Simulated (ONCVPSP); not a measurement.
## PW91 ONCV dataset for plutonium, scalar-relativistic all-electron reference.

```json
{
  "Element": "plutonium (Pu)",
  "Generator": "ONCVPSP 4.0.1",
  "Type": "optimised norm-conserving Vanderbilt (ONCV)",
  "Functional": "PW91",
  "Relativity": "scalar-relativistic",
  "Frozen core": "[Xe] 4f14 5d10",
  "Valence charge": "16",
  "Reference configuration": "5f6 6s2 6p6 7s1.75 7p0.25",
  "Partial waves": "6s+7s: rc 2.40 bohr, ncon 3, nbas 6, qcut 5.8 1/bohr, 3 projectors, debl 2.1 Ha; 6p+7p: rc 2.35 bohr, ncon 5, nbas 9, qcut 6 1/bohr, 2 projectors; d scattering state at 0.25 Ha: rc 2.55 bohr, ncon 4, nbas 8, qcut 3.7 1/bohr, 2 projectors, debl 0.7 Ha; 5f: rc 1.55 bohr, ncon 3, nbas 7, qcut 10.7 1/bohr, 3 projectors, debl 0.9 Ha",
  "Local potential": "polynomial inside 1.35 bohr (lpopt 4, dvloc0 4 Ha)",
  "Core correction": "Teter function, fcfact 2.5, rcfact 1.65"
}
```

In the d channel the program set the typed energies aside and used 0.050, 0.750 Ha.

All-electron outer shells of the reference configuration (PW91, scalar-relativistic, ld1.x):

```
shell  level (eV)  outermost node (bohr)  outermost maximum (bohr)
   5d     -106.41                   0.41                      0.76
   6s      -49.49                   0.75                      1.29
   6p      -22.84                   0.85                      1.56
   7s       -4.16                   1.69                      3.47
   5f       -2.41                   0.42                      0.99
   7p       -1.19                   2.18                      5.11
```

Task: Does the generator finish with these settings?

Result: Yes, a potential is produced and its reference levels are reproduced.

Task: Estimate the cutoffs (Ha) at which the residual kinetic energy of the hardest occupied pseudo-wave falls to 1 and 0.1 mHa per electron.

Result: 44 Ha and 49 Ha.

Task: What does a ghost test show?

Result: No bound ghost flagged; GHOST(+) flagged for s at 182.0 eV.

Task: Which valence shell sets the plane-wave cutoff?

Result: 5f: 44 Ha for 1 mHa per electron, against 13 Ha for 6p.

Task: Tests: 5f6 6s2 6p6 7s2 7p0; 5f6 6s2 6p6 7s1 7p0; 5f6 6s2 6p6 7s0 7p0; 5f6 6s2 6p6 6d1 7s1 7p0. Which has the largest error in its energy relative to the reference configuration, and how large is it?

Result: 5f6 6s2 6p6 7s0 7p0, with -15 meV (all-electron minus pseudo) on +17.40 eV.

Timing: the ONCVPSP run behind this needed 9.2 s (wall time) on one thread (processor not recorded).
